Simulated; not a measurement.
Complexes of Nb with 0 d electrons: PBE-D4/def2-TZVP single points on relaxed structures, gas phase. Core potentials for Nb, no spin–orbit coupling. Binding counts from free atoms in the multiplicity of their measured ground term, without zero-point energy. Names give formal oxidation states. The structures are stationary points that may keep the symmetry of their start. Remarks come from the PBE and PBE0 runs and from stability tests at other levels; not every state was tested.

```csv
species,atoms,state,geometry,HOMO (eV),LUMO (eV),gap (eV),binding per atom (eV),point group (within 0.1 Å),remarks
NbSCl3,5,singlet,PBE-D4/def2-SVP,-7.29,-4.18,3.12,4.11,C3v,–
NbCpO(NMe2)2 (C9H17N2NbO),30,singlet,r2SCAN-D4/def2-SVP,-4.55,-1.44,3.11,4.57,Cs,–
NbSe(OEt)3 (C6H15NbO3Se),26,singlet,r2SCAN-D4/def2-SVP,-5.69,-2.08,3.62,4.34,–,–
NbSeCl3,5,singlet,PBE0-D4/def2-SVP,-6.93,-4.09,2.84,3.96,C3v,restricted SCF unstable in HF
```

The gap (eV) runs from 2.84 (NbSeCl3) to 3.62 (NbSe(OEt)3).

Timing: 16 of the runs behind this (inputs of 5 to 30 atoms) needed 2.9 s to 3 min of wall time each (median 13 s), on 2 to 4 threads of Arm Neoverse V2. The hosts were shared, and the program was a development build.
